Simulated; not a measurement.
H4F2Ga2, singlet, at a GFN2-xTB geometry (such geometries of metal compounds can be far from the true shape). Base run: PBE0/STO-3G.

Input for the program:
Input:
```yaml
crystal:
  periodic: [false, false, false]
  atoms:
    - {symbol: Ga, position_ang: [1.56446201, 0.01320108, 0.00068489]}
    - {symbol: Ga, position_ang: [-1.56446201, -0.01320108, -0.00068489]}
    - {symbol: F, position_ang: [-0.01047728, 1.24119614, 0.00902794]}
    - {symbol: H, position_ang: [2.15845771, 0.00795785, 1.41089961]}
    - {symbol: H, position_ang: [2.15951905, 0.02847765, -1.40900930]}
    - {symbol: F, position_ang: [0.01047728, -1.24119614, -0.00902794]}
    - {symbol: H, position_ang: [-2.15951905, -0.02847765, 1.40900930]}
    - {symbol: H, position_ang: [-2.15845771, -0.00795785, -1.41089961]}
basis:
  gaussian:
    orbitals: STO-3G
hamiltonian:
  xc: pbe0
```

Variants of this job, named by their change:

| change | E (Eh) | core-seconds (rough) |
|---|---|---|
| base | -4003.12387 | 3 |
| functional = b3lyp; dispersion = d3bjatm | ? | 4 |
| functional = hse06 | -4003.10750 | 4 |
| functional = r2scan | ? | 30 |
| functional = b3lyp | -4003.68913 | 4 |
| functional = b3lyp5 | -4003.35900 | 4 |
| functional = BHLYP | -4003.72436 | 3 |
| functional = wB97X-V | -4003.39411 | 8 |
| functional = revpbe | -4003.37203 | 10 |
| functional = cam_b3lyp | ? | 4 |
| functional = pbe | -4002.84347 | 10 |
| functional = wB97M-V | ? | 10 |
| functional = lc_wpbe | -4003.04904 | 4 |

What belongs in the gaps?


- functional = b3lyp; dispersion = d3bjatm, E (Eh): -4003.69778
- functional = r2scan, E (Eh): -4003.82445
- functional = cam_b3lyp, E (Eh): -4003.72386
- functional = wB97M-V, E (Eh): -4003.87738

Absolute energies of different levels of theory aren't comparable as measures of quality.
